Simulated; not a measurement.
Results of a calculation; reference values are marked as such.
No4+, 98 electrons, occupied as [Rn] 5f11 6d1 (not the ground configuration).

Level of theory: non-relativistic Kohn-Sham, PBE, spin-polarised, spherical densities, point nucleus; open shells are filled with parallel spins first (spin-orbit coupling, left out, can overturn this in heavy ions); relativity is left out, which matters for an element this heavy (a radial shooting solver on a logarithmic mesh with Libxc functionals).

Energy parts (Ry):
| part | energy |
|---|---|
| total | -65579.2152 |
| kinetic | 65567.5226 |
| electron-nucleus | -155266.2472 |
| Hartree | 25148.4116 |
| exchange-correlation | -1028.9022 |

Orbitals (lengths in bohr, moments of r in powers of bohr; <r^-3> diverges for s and p1/2):
[
 {"orbital": "1s down", "occ.": "1", "eigenvalue (Ry)": "-9151.856", "<r^2>": "0.0002931", "<r^-3>": "-"},
 {"orbital": "1s up", "occ.": "1", "eigenvalue (Ry)": "-9151.856", "<r^2>": "0.0002931", "<r^-3>": "-"},
 {"orbital": "2s up", "occ.": "1", "eigenvalue (Ry)": "-1623.761", "<r^2>": "0.004466", "<r^-3>": "-"},
 {"orbital": "2s down", "occ.": "1", "eigenvalue (Ry)": "-1623.754", "<r^2>": "0.004466", "<r^-3>": "-"},
 {"orbital": "2p up", "occ.": "3", "eigenvalue (Ry)": "-1576.637", "<r^2>": "0.003270", "<r^-3>": "38840"},
 {"orbital": "2p down", "occ.": "3", "eigenvalue (Ry)": "-1576.632", "<r^2>": "0.003270", "<r^-3>": "38840"},
 {"orbital": "3s up", "occ.": "1", "eigenvalue (Ry)": "-425.7960", "<r^2>": "0.02648", "<r^-3>": "-"},
 {"orbital": "3s down", "occ.": "1", "eigenvalue (Ry)": "-425.7411", "<r^2>": "0.02648", "<r^-3>": "-"},
 {"orbital": "3p up", "occ.": "3", "eigenvalue (Ry)": "-402.2044", "<r^2>": "0.02403", "<r^-3>": "8992"},
 {"orbital": "3p down", "occ.": "3", "eigenvalue (Ry)": "-402.1537", "<r^2>": "0.02403", "<r^-3>": "8992"},
 {"orbital": "3d up", "occ.": "5", "eigenvalue (Ry)": "-358.1143", "<r^2>": "0.01800", "<r^-3>": "1656"},
 {"orbital": "3d down", "occ.": "5", "eigenvalue (Ry)": "-358.0758", "<r^2>": "0.01800", "<r^-3>": "1656"},
 {"orbital": "4s up", "occ.": "1", "eigenvalue (Ry)": "-115.7774", "<r^2>": "0.1147", "<r^-3>": "-"},
 {"orbital": "4s down", "occ.": "1", "eigenvalue (Ry)": "-115.7557", "<r^2>": "0.1147", "<r^-3>": "-"},
 {"orbital": "4p up", "occ.": "3", "eigenvalue (Ry)": "-104.4801", "<r^2>": "0.1139", "<r^-3>": "2444"},
 {"orbital": "4p down", "occ.": "3", "eigenvalue (Ry)": "-104.4569", "<r^2>": "0.1139", "<r^-3>": "2444"},
 {"orbital": "4d up", "occ.": "5", "eigenvalue (Ry)": "-83.30770", "<r^2>": "0.1101", "<r^-3>": "419.3"},
 {"orbital": "4d down", "occ.": "5", "eigenvalue (Ry)": "-83.27997", "<r^2>": "0.1101", "<r^-3>": "419.3"},
 {"orbital": "4f up", "occ.": "7", "eigenvalue (Ry)": "-53.65709", "<r^2>": "0.09747", "<r^-3>": "114.4"},
 {"orbital": "4f down", "occ.": "7", "eigenvalue (Ry)": "-53.61440", "<r^2>": "0.09743", "<r^-3>": "114.4"},
 {"orbital": "5s up", "occ.": "1", "eigenvalue (Ry)": "-28.41997", "<r^2>": "0.4576", "<r^-3>": "-"},
 {"orbital": "5s down", "occ.": "1", "eigenvalue (Ry)": "-28.25967", "<r^2>": "0.4570", "<r^-3>": "-"},
 {"orbital": "5p up", "occ.": "3", "eigenvalue (Ry)": "-23.74028", "<r^2>": "0.4894", "<r^-3>": "637.9"},
 {"orbital": "5p down", "occ.": "3", "eigenvalue (Ry)": "-23.57700", "<r^2>": "0.4889", "<r^-3>": "639.3"},
 {"orbital": "5d up", "occ.": "5", "eigenvalue (Ry)": "-15.37680", "<r^2>": "0.5772", "<r^-3>": "94.70"},
 {"orbital": "5d down", "occ.": "5", "eigenvalue (Ry)": "-15.20884", "<r^2>": "0.5769", "<r^-3>": "94.89"},
 {"orbital": "6s up", "occ.": "1", "eigenvalue (Ry)": "-6.44635", "<r^2>": "2.157", "<r^-3>": "-"},
 {"orbital": "6s down", "occ.": "1", "eigenvalue (Ry)": "-6.32679", "<r^2>": "2.171", "<r^-3>": "-"},
 {"orbital": "5f up", "occ.": "7", "eigenvalue (Ry)": "-5.24558", "<r^2>": "0.9448", "<r^-3>": "16.61"},
 {"orbital": "5f down", "occ.": "4", "eigenvalue (Ry)": "-5.08038", "<r^2>": "0.9517", "<r^-3>": "16.57"},
 {"orbital": "6p up", "occ.": "3", "eigenvalue (Ry)": "-5.04152", "<r^2>": "2.602", "<r^-3>": "109.6"},
 {"orbital": "6p down", "occ.": "3", "eigenvalue (Ry)": "-4.93122", "<r^2>": "2.625", "<r^-3>": "108.1"},
 {"orbital": "6d up", "occ.": "1", "eigenvalue (Ry)": "-2.91623", "<r^2>": "4.299", "<r^-3>": "10.80"},
 {"orbital": "6d down", "occ.": "0", "eigenvalue (Ry)": "-2.82769", "<r^2>": "4.371", "<r^-3>": "10.54"}
]

The highest occupied level is 6d up at -39.677 eV. Virial ratio -V/T = 2.00018. The electron density at the nucleus is 7.686e+05 e/bohr^3.

Time and hardware: the calculation behind this took 0.24 s (wall time) on one thread (processor not recorded).
